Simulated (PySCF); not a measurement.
Unrelated species, one level of theory. The calculation used TDDFT CAM-B3LYP/def2-SVPD, vertical, gas phase, core orbitals frozen in the response in PySCF. Geometries: PBE0-D3(BJ)/def2-SVP; one conformer of each isolated species. Triplets are in the Tamm–Dancoff approximation. Atoms past krypton carry core potentials; spin–orbit coupling is left out.

Question: Rank by computed LUMO energy, lowest first.
A. `C=[CH][Au]<-[C-]#[O+]`
B. `CP(C)(C)=C`
C. `[CH2]1C[CH2][GeH]1[O]C`
D. `CC#CC#CCC#N`
E. `[OH2]->[Ti](<-[OH2])([F])([F])([F])[F]`
F. `C1CCC1`
G. `CCSCCC#N`

Answer: E (-1.22 eV), A (-1.10 eV), D (0.24 eV), G (0.85 eV), B (1.03 eV), C (1.25 eV), F (1.55 eV).

| SMILES | LUMO (eV) | HOMO (eV) | α (au) | first f ≥ 0.01 (nm) | T1 (eV) | S1 mainly |
| --- | --- | --- | --- | --- | --- | --- |
| [OH2]->[Ti](<-[OH2])([F])([F])([F])[F] | -1.22 | -12.14 | 50.6 | – | 6.48 | H-3/H-2→L (≥93%) |
| C=[CH][Au]<-[C-]#[O+] | -1.10 | -8.48 | 73.5 | 281 | 3.78 | H-1→L (94%) |
| CC#CC#CCC#N | 0.24 | -8.53 | 94.9 | 183 | – | H→L (75%) |
| CCSCCC#N | 0.85 | -8.23 | 85.8 | 195 | – | H→L (53%) |
| C=P(C)(C)C | 1.03 | -6.05 | 79.4 | 275 | – | H→L (89%) |
| C[O][GeH]1[CH2]C[CH2]1 | 1.25 | -8.66 | 81.1 | 185 | 6.28 | H→L (43%) |
| C1CCC1 | 1.55 | -10.06 | 47.3 | 146 | 8.26 | H-1/H→L (≥97%) |

H and L stand for HOMO and LUMO; a dash means that no computed state gives the value. A slash joins orbitals within 0.01 eV of each other, whose weights are summed (≥ marks a lower bound).

Time and hardware: 7 timed runs behind this (TDDFT CAM-B3LYP/def2-SVPD; inputs of 8 to 16 atoms) needed 26 s to 10 min of wall time each (median 55 s), on one thread of Arm Neoverse V1 or Intel Xeon at 2.5 GHz (where recorded). Some hosts were shared with other jobs, which can slow a run.
